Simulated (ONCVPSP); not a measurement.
# Mo: ONCV pseudisation with LDA (Perdew-Wang 92), scalar-relativistic reference atom.

- Element: molybdenum
- Generator: ONCVPSP 4.0.1
- Type: optimised norm-conserving Vanderbilt (ONCV)
- Functional: LDA (Perdew-Wang 92)
- Relativity: scalar-relativistic
- Frozen core: [Ar] 3d10
- Valence charge: 14
- Reference configuration: 4s2 4p6 4d3 (charge +3)
- Partial waves: 4s: rc 1.80 bohr, ncon 4, nbas 7, qcut 6.5 1/bohr, 1 projector; 4p: rc 1.75 bohr, ncon 3, nbas 7, qcut 6.1 1/bohr, 2 projectors, debl 0.7 Ha; 4d: rc 2.10 bohr, ncon 4, nbas 9, qcut 7.7 1/bohr, 2 projectors, debl 1.8 Ha
- Local potential: polynomial inside 1.55 bohr (lpopt 5, dvloc0 -1 Ha)
- Core correction: Teter function, fcfact 2.25, rcfact 1.35

In the p channel the program set the typed energies aside and used -2.578, 0.250 Ha.

All-electron outer shells of the reference configuration (LDA (PZ), scalar-relativistic, ld1.x):

| shell | level (eV) | outermost node (bohr) | outermost maximum (bohr) |
| --- | --- | --- | --- |
| 4s | -96.38 | 0.51 | 0.99 |
| 4p | -70.13 | 0.52 | 1.06 |
| 4d | -33.11 | 0.52 | 1.32 |

(1) Estimate the cutoffs (Ha) at which the residual kinetic energy of the hardest occupied pseudo-wave falls to 1 and 0.1 mHa per electron.

(2) Does the potential have ghost states?

(3) Which valence shell sets the plane-wave cutoff?

(4) Tests: 4s2 4p6 4d5 5s1; 4s2 4p6 4d5; 4s2 4p6 4d4; 4s2 4p6 4d4 5s2. Which has the largest error in its energy relative to the reference configuration, and how large is it?

Results:

(1) 19 Ha and 22 Ha.

(2) No bound ghost flagged; no localised positive-energy state flagged.

(3) 4d: 19 Ha for 1 mHa per electron, against 15 Ha for 4s.

(4) 4s2 4p6 4d4 5s2, with +1627 meV (all-electron minus pseudo) on -49.70 eV.

Cost: the ONCVPSP run behind this took 3.5 s (wall time) on one thread (processor not recorded).
